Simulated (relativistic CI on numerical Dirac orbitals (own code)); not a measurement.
# Slater and spin-orbit integrals, Cm87+

These numbers are calculated, not measured: Dirac-Coulomb-Breit CI, orbitals from a KLI potential per configuration, model QED (radiative potential, 1s self-energy scaled to tabulated hydrogen-like ionisation energies), unscaled Slater integrals (own radial code, finite nucleus).

Slater integrals F^k, G^k are unscaled and averaged over j, outside the closed core 1s2; ζ comes from projecting the Hamiltonian with its Breit term on Σ l·s of the shell.

- 2s2 2p5: ζ(2p) = 2.6046e+07 cm⁻¹; <r>(2p) = 0.04857, <r^2>(2p) = 0.002925 (bohr units).
- 2s2 2p4 3s: F^2(2p,2p) = 1.888e+06, ζ(2p) = 2.6276e+07, G^1(2p,3s) = 217050 cm⁻¹; <r>(2p) = 0.04837, <r^2>(2p) = 0.002901, <r>(3s) = 0.1261, <r^2>(3s) = 0.01832 (bohr units).
- 2s2 2p4 3p: F^2(2p,2p) = 1.8872e+06, ζ(2p) = 2.6277e+07, F^2(2p,3p) = 553170, G^0(2p,3p) = 235610, G^2(2p,3p) = 245670, ζ(3p) = 7.4607e+06 cm⁻¹; <r>(2p) = 0.04839, <r^2>(2p) = 0.002903, <r>(3p) = 0.1267, <r^2>(3p) = 0.01876 (bohr units).

Averages of the first 10 configurations, taken without configuration mixing, which lowers the lowest level and can move excited configurations by several eV; other configurations of the list can lie among them:

| Configuration | Parity | States | Average energy above the lowest level (eV) |
| --- | --- | --- | --- |
| 2s2 2p5 | odd | 6 | 1616.3 |
| 2s 2p6 | even | 2 | 5585.5 |
| 2s2 2p4 3s | even | 30 | 17408.6 |
| 2s2 2p4 3p | odd | 90 | 18546.7 |
| 2p6 3s | even | 2 | 25356.8 |
| 2s2 2p4 3d | even | 150 | 19390.7 |
| 2p6 3p | odd | 6 | 26475.0 |
| 2p6 3d | even | 10 | 27320.1 |
| 2s 2p5 3s | odd | 24 | 21338.4 |
| 2s 2p5 3p | even | 72 | 22466.5 |

Cost: the run behind this needed 1.2 s of wall time on one thread (processor not recorded).
